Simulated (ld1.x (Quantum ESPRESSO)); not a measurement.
**neptunium: variants of one RRKJ potential**

Base potential:

neptunium (Np), norm-conserving RRKJ (Kleinman–Bylander form), made with ld1.x (Quantum ESPRESSO) 7.5 (LDA (PZ), scalar-relativistic). Core [Xe] 4f14 5d10, reference 5f4 6s2 6p6 6d0 7s0 7p0 (charge +3). Waves: 6p (bound): rc 2.10 bohr; 6d (bound, empty): rc 3.60 bohr; 5f (bound): rc 1.15 bohr; 6s (bound): rc 2.35 bohr. Local part: the s channel. Core correction: a·sin(br)/r model core, default radius (core density twice the valence density).

Cutoffs, loose and tight: the cutoffs (Ry, on a coarse ladder) from which the occupation-weighted sum of valence levels, in a spherical-Bessel basis at the reference potential, stays within 10 and 1 mRy of its value at 400 Ry. They do not see the model core or the augmentation charge, which bear on the density cutoff. Test errors are all-electron minus pseudo excitation energies from the reference, over the configurations 5f4 6s2 6p6 6d1 7s2 7p0; 5f4 6s2 6p6 6d1 7s1 7p0; 5f4 6s2 6p6 6d1 7s0 7p0; 5f3 6s2 6p6 6d2 7s1 7p0; 5f5 6s2 6p6 6d1 7s0 7p0; 5f4 6s2 6p6 6d2 7s1 7p0; 5f5 6s2 6p6 6d0 7s2 7p0 (two spin-polarised tests are not counted in the largest error). A dash means not determined; rows that change the core or the reference have their own tests. The largest error is taken over the tests solved by every variant that gives reliable tests at all: 5f3 6s2 6p6 6d2 7s1 7p0; 5f4 6s2 6p6 6d1 7s0 7p0; 5f4 6s2 6p6 6d1 7s1 7p0; 5f5 6s2 6p6 6d0 7s2 7p0; 5f5 6s2 6p6 6d1 7s0 7p0.

A true bound ghost makes a file unfit for plane-wave use even where its test errors are small: the radial tests pick states by their node count and pass the ghost by. Where a test does run into it, the solver fails or the error is huge.

Cutoffs are not given where the Bessel-basis levels miss the radial ones by over 6 mRy, ghosts where they miss by over 20 mRy; a channel whose overlap is not positive is not tested.

The default core radius of the base comes out at 1.08 bohr.

On the changes marked as counting shells twice: ld1.x takes every shell without a wave as core, so the model core holds the marked electrons as well and exchange and correlation see them twice. This cancels in the reference configuration, but the file is broken for other ones, and its errors say nothing about a proper core correction.

```csv
change,outcome,"cutoff, loose","cutoff, tight",bound ghosts,largest test error (meV)
base,generated,110 Ry,160 Ry,none,+2645
wave 5f (bound): rc 1.15 bohr becomes 5f (bound): rc 1.62 bohr,generated,80 Ry,90 Ry,none,+2675
core correction a·sin(br)/r model core inside 0.74 bohr,generated,110 Ry,160 Ry,none,+2641
"all radii but the core radius scaled by about 0.92 (s 2.18, p 1.94, d 3.32, f 1.06 bohr)",failed: compute_phi: phi has nodes before r_c,–,–,–,–
wave 6s (bound): rc 2.35 bohr becomes 6s (bound): rc 3.32 bohr,generated,110 Ry,160 Ry,s (extra level of the local part),"no test is counted, since the test run did not reproduce the reference configuration"
reference 5f4 6s2 6p6 6d1 7s1 7p0 (7s counted twice),"generated, misses its reference levels by 2.13 eV",110 Ry,140 Ry,none,-3796
wave 6p (bound): rc 2.10 bohr becomes 6p (bound): rc 1.54 bohr,failed: compute_phi: phi has nodes before r_c,–,–,–,–
"type PAW; waves now 6s (bound): rcut 2.05, rcutus 2.35 bohr; 7s (bound): rcut 2.05, rcutus 2.35 bohr; 6p (bound): rc 2.10 bohr; 7p (bound): rc 2.10 bohr; 6d (bound): rcut 3.15, rcutus 3.60 bohr; 6d channel at -1.1 Ry: rcut 3.15, rcutus 3.60 bohr; 5f (bound): rcut 1.00, rcutus 1.15 bohr; 5f channel at -1.55 Ry: rcut 1.00, rcutus 1.15 bohr; local potential all-electron potential smoothed inside 2.90 bohr (lloc = -1); augmentation PSQ, inside the norm-conserving radii",failed: invmat: error in DGETRF,–,–,–,–
non-relativistic,failed: compute_phi: phi has nodes before r_c,–,–,–,–
wave 6d (bound): rc 3.60 bohr becomes 6d (bound): rc 3.10 bohr,generated,110 Ry,160 Ry,none,+2634
core correction a·sin(br)/r model core inside 0.48 bohr,generated,110 Ry,160 Ry,none,+2641
reference 5f4 6s2 6p6 6d1 7s2 7p0 (7s counted twice),"generated, misses its reference levels by 1.52 eV",–,–,not determined,"no test is counted, since the test run did not reproduce the reference configuration"
```

Run times: 12 timed runs behind this (4 unconverged or failed) lasted 0.67 to 9.6 s of wall time each (median 6.5 s), on one thread (processor not recorded).
